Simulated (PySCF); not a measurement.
# Structure and isotropic susceptibility

The calculation used PySCF 2.14.0, GIAO BHandHLYP/pcSseg-1 magnetisability, rotational g tensor and spin-rotation constants, non-relativistic, gas phase. Geometry: GFN2-xTB.

Each molecule in one low-energy conformer. The parent is C#C[C@H]1C/C(=C/F)C1=C.

Q: How does the isotropic susceptibility change along this series?
- C#C[C@H]1C/C(=C/F)C1=C (base)
- C#C[C@@H]1C(=C)/C(=C\F)[C@H]1F (H on C replaced by F)
- C#CC[C@@H]1C/C(=C\F)C1=C (CH2 inserted into a C-C bond)
- C#C[C@H]1CC(=C\F)/C1=C/C (H on C replaced by CH3)

A: 
| molecule | χ, cgs (10⁻⁶ cm³/mol) | magnetisability anisotropy (10⁻³⁰ J/T²) |
| --- | --- | --- |
| C#C[C@H]1C/C(=C/F)C1=C | -72.1 | 152 |
| C#C[C@@H]1C(=C)/C(=C\F)[C@H]1F | -75.4 | 191 |
| C#CC[C@@H]1C/C(=C\F)C1=C | -83.6 | 129 |
| C#C[C@H]1CC(=C\F)/C1=C/C | -83.5 | 177 |

The isotropic susceptibility is lowest for C#CC[C@@H]1C/C(=C\F)C1=C and highest for C#C[C@H]1C/C(=C/F)C1=C.

Timing: 4 timed runs behind this (inputs of 16 to 19 atoms) took 24 to 37 s of wall time each, on one thread of Arm Neoverse V2 or Intel Xeon 6975P-C. The hosts were shared with other jobs, which can slow a run.
